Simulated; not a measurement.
C₆H₂₂Si₆, a cluster cut from zinc blende SiC (hydrogen-capped). Charge 0, multiplicity 3. Geometry PBE-D4/def2-SVP, that of the neutral singlet; atoms count from 1.

```xyz
34

Si    0.4586   -2.5955    2.0782
Si   -0.6298    1.7596    1.4929
Si    2.1371   -2.5123   -0.6262
Si    1.0079    1.8422   -1.1464
Si   -0.5174   -0.8144   -0.3469
Si   -1.6581    3.5410   -0.9182
C     1.6153   -3.5215    0.8933
C     0.3983    0.7321    0.2696
C    -1.0243   -1.9185    1.1104
C    -2.1277    2.4916    0.5914
C     0.5932   -1.8377   -1.4954
C    -0.4853    2.5752   -2.0549
H     1.2090   -1.4531    2.7169
H    -0.0021   -3.5095    3.1870
H     0.2158    2.8794    2.0463
H    -1.0743    0.9122    2.6604
H     3.0112   -1.3641   -0.1864
H     2.9502   -3.3633   -1.5705
H     1.8485    2.9613   -0.5839
H     1.8789    1.0610   -2.1002
H    -1.7531   -0.3765   -1.1005
H    -0.9637    4.7940   -0.4475
H    -2.8966    3.9572   -1.6737
H     2.5178   -3.8662    1.4427
H     1.0897   -4.4364    0.5390
H     1.3010    0.3763    0.8185
H    -1.6957   -1.3637    1.7999
H    -1.6094   -2.7776    0.7134
H    -2.7222    3.1101    1.2978
H    -2.7850    1.6589    0.2579
H     0.8975   -1.2340   -2.3768
H     0.0014   -2.6968   -1.8824
H    -0.1342    3.2419   -2.8717
H    -1.0526    1.7473   -2.5340
```

Single mean-field runs in def2-TZVP are fitted with def2-universal-jkfit. At PBE0-D4/def2-TZVP a singlet of charge 0 lies 6.88 eV below the triplet at the same geometry.

**Question.** Estimate the Mulliken populations of the heavy atoms from the PBE0/def2-TZVP orbitals of the program.

**Answer.** 
```json
{"atom": "Si1", "charge (e)": "0.16", "spin (α − β)": "0.06"}
{"atom": "Si2", "charge (e)": "0.04", "spin (α − β)": "0.33"}
{"atom": "Si3", "charge (e)": "0.16", "spin (α − β)": "0.06"}
{"atom": "Si4", "charge (e)": "0.04", "spin (α − β)": "0.33"}
{"atom": "Si5", "charge (e)": "0.10", "spin (α − β)": "0.11"}
{"atom": "Si6", "charge (e)": "0.16", "spin (α − β)": "0.16"}
{"atom": "C7", "charge (e)": "-0.41", "spin (α − β)": "-0.01"}
{"atom": "C8", "charge (e)": "-0.19", "spin (α − β)": "0.26"}
{"atom": "C9", "charge (e)": "-0.32", "spin (α − β)": "0.01"}
{"atom": "C10", "charge (e)": "-0.33", "spin (α − β)": "-0.06"}
{"atom": "C11", "charge (e)": "-0.32", "spin (α − β)": "0.01"}
{"atom": "C12", "charge (e)": "-0.33", "spin (α − β)": "-0.06"}
```
Mulliken values depend strongly on the basis.

**Question.** Where does the spin sit?

**Answer.** Summed by element: Si 1.04, C 0.14, H 0.82, of 2 unpaired in all. Largest on single atoms: Si2 0.33, Si4 0.33, C8 0.26.

**Question.** And the Mayer bond orders between heavy atoms (over 0.3)?

**Answer.** Si1–C7 0.98 (1.90 Å); Si1–C9 0.94 (1.90 Å); Si2–C8 0.84 (1.90 Å); Si2–C10 0.94 (1.90 Å); Si3–C7 0.98 (1.90 Å); Si3–C11 0.94 (1.90 Å); Si4–C8 0.84 (1.90 Å); Si4–C12 0.94 (1.90 Å); Si5–C8 1.00 (1.90 Å); Si5–C9 0.89 (1.90 Å); Si5–C11 0.89 (1.90 Å); Si6–C10 0.89 (1.90 Å); Si6–C12 0.89 (1.90 Å).
